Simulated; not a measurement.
Reaction (isomerisation): `CC(F)[O][AlH2]` → `C[CH2][Al]([OH])[F]`

Isolated molecules relaxed with PBE0-D4/def2-TZVP; ΔE leaves out vibrations. CBS: MP2 limit from def2 TZ/QZ plus the TZ coupled-cluster correction, frozen cores. Functionals use def2-TZVPP. One conformer a species, not always the lowest.

| species | LC-ωPBE energy (Eh) |
| --- | --- |
| `CC(F)[O][AlH2]` | -497.24837 |
| `C[CH2][Al]([OH])[F]` | -497.35883 |

(1) Work out ΔE.

Largest T1 diagnostic among the species: 0.012.

## Answers

(1) ΔE = (-497.35883) − (-497.24837) = -0.11046 Eh = -3.01 eV. CCSD(T)/CBS gives -3.14 eV.

Leaving LDA and LC-ωPBE aside and taking each functional with its dispersion term where it has one, the values, not all of them listed here, spread over 0.28 eV, from PBE-QIDH to B97M-V. LDA lies +0.14 eV from PBE without D4. In def2-TZVPP, CCSD(T) changes the Hartree–Fock value by −0.24 eV (the triples alone add +0.00 eV) and MP2 changes it by −0.43 eV.

Wall times of runs on species here (11 atoms): LC-wPBE/def2-TZVPP single point, 2 s; CCSD(T)/def2-TZVPP single point (2 runs), 1.9 to 2.1 min each. They ran on 4 threads of Arm Neoverse V2. The hosts were shared, and the program was a development build.
